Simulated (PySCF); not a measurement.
Isomers of C8H10N2, mass 134.084 u with the commonest isotopes. Level of theory: PBE0/pcSseg-1 in PySCF (dipole) on a GFN2-xTB geometry, gas phase. One conformer each, none proved a minimum here; rigid rotors.

**Question.** Order these by rotational constant A, smallest first.
A. `[H]/[N:1]=[CH:2]/[CH:3]=[N:4]\[C@H:5]1[CH:6]=[CH:7][CH:8]=[CH:9][CH2:10]1` with N1–C2–C3–N4 21°, C3–N4–C5–C6 152°, N4–C5–C6–C7 155°, C6–C7–C8–C9 -15°, C8–C9–C10–C5 31°, N4–C5–C10–C9 -166°
B. `CC(C)(C)/C(C#N)=C\C#N`
C. `[CH3:1][c:2]1[cH:3][n:4][n:5][cH:6][c:7]1[CH:8]1[CH2:9][CH2:10]1` with C6–C7–C8–C9 -93°
D. `[CH:1]#[C:2][CH2:3][n:4]1[n:5][cH:6][c:7]([CH3:8])[c:9]1[CH3:10]` with C2–C3–N4–N5 -110°
E. `[CH2:1]=[CH:2][c:3]1[cH:4][c:5]([CH3:6])[n:7][n:8][c:9]1[CH3:10]` with C1–C2–C3–C4 31°

**Answer.** B (1794 MHz), E (1965 MHz), C (2358 MHz), D (2503 MHz), A (2891 MHz).

**Question.** Order these by rotational constant C, smallest first.
A. `CC(C)(C)/C(C#N)=C\C#N`
B. `[H]/[N:1]=[CH:2]/[CH:3]=[N:4]\[C@H:5]1[CH:6]=[CH:7][CH:8]=[CH:9][CH2:10]1` with N1–C2–C3–N4 21°, C3–N4–C5–C6 152°, N4–C5–C6–C7 155°, C6–C7–C8–C9 -15°, C8–C9–C10–C5 31°, N4–C5–C10–C9 -166°
C. `[CH2:1]=[CH:2][c:3]1[cH:4][c:5]([CH3:6])[n:7][n:8][c:9]1[CH3:10]` with C1–C2–C3–C4 31°

**Answer.** C (754.6 MHz), B (775.7 MHz), A (805.9 MHz).

**Question.** Order these by out-of-plane moment Σ m c² = (Ia + Ib − Ic)/2, smallest first.
A. `[CH2:1]=[CH:2][CH2:3][n:4]1[n:5][cH:6][cH:7][c:8]1[CH:9]=[CH2:10]` with C1–C2–C3–N4 -137°, C2–C3–N4–N5 -111°, C7–C8–C9–C10 -2°
B. `[H]/[N:1]=[CH:2]/[CH:3]=[N:4]\[C@H:5]1[CH:6]=[CH:7][CH:8]=[CH:9][CH2:10]1` with N1–C2–C3–N4 21°, C3–N4–C5–C6 152°, N4–C5–C6–C7 155°, C6–C7–C8–C9 -15°, C8–C9–C10–C5 31°, N4–C5–C10–C9 -166°
C. `[CH:1]#[C:2][CH2:3][n:4]1[n:5][cH:6][c:7]([CH3:8])[c:9]1[CH3:10]` with C2–C3–N4–N5 -110°
D. `CC(C)(C)/C(C#N)=C\C#N`
E. `[CH2:1]=[CH:2][c:3]1[cH:4][c:5]([CH3:6])[n:7][n:8][c:9]1[CH3:10]` with C1–C2–C3–C4 31°
F. `[CH3:1][c:2]1[cH:3][n:4][n:5][cH:6][c:7]1[CH:8]1[CH2:9][CH2:10]1` with C6–C7–C8–C9 -93°

**Answer.** E (5.90 u·Å²), F (18.68 u·Å²), A (19.45 u·Å²), B (41.48 u·Å²), C (45.73 u·Å²), D (55.30 u·Å²).

```
                    SMILES  point group  Ia (u·Å²)  Ib (u·Å²)  Ic (u·Å²)      κ  μa (D)  μb (D)  μc (D)
     CC(C)(C)/C(C#N)=C\C#N           Cs     281.73     455.98     627.10  -0.39    0.93    2.06    0.00
[H]/N=C/C=N\[C@H]1C=CC=CC1           C1     174.82     559.68     651.53  -0.88    2.57    1.15    0.98
            Cc1cnncc1C1CC1           C1     214.33     444.56     621.53  -0.58    4.28    3.14    0.44
           C#CCn1ncc(C)c1C           C1     201.92     516.55     627.02  -0.80    0.49    2.45    0.66
      [H]/N=C(\C)Cc1cccnc1           C1     175.24     578.76     643.67  -0.92    0.56    3.62    0.81
           C=Cc1cc(C)nnc1C           C1     257.21     424.33     669.75  -0.28    2.64    3.34    0.19
            C=CCn1nccc1C=C           C1     280.98     416.53     658.61  -0.14    1.22    1.68    0.19
```

Run times: 7 timed runs behind this (PBE0/pcSseg-1 NMR shielding; inputs of 20 atoms) needed 39 s to 3.4 min of wall time each (median 99 s), on one thread of Arm Neoverse V1 or Intel Xeon at 2.5 GHz (where recorded). Some hosts were shared with other jobs.
